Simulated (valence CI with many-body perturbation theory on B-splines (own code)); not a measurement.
# Which ion has this spectrum?

A relativistic CI+MBPT calculation for an atom or ion with 22 electrons gives these levels (eV):

```
J  Parity       E     g
0    even    0.00      
1    even  329.51  1.48
4    even  344.48  1.03
2    even  353.68  1.15
3    even  357.87  1.07
2    even  670.39  1.34
0    even  672.45      
4    even  674.26  1.11
3    even  678.84  1.18
5    even  680.46  1.07
6    even  682.89  1.04
1    even  693.84  0.99
3    even  694.38  1.01
4    even  695.23  1.01
```

The energies are calculated, and their last digits are not significant.

Q: Which is it?
A. Sg84+
B. Fm78+
C. Lr81+
D. Rf82+

A: C. Lr81+, ground level (3d3/2^4) J=0.

Run time: the run behind this took 20 s of wall time on one thread of Intel Xeon at 2.3 GHz. The host was shared with other jobs, which can slow a run.
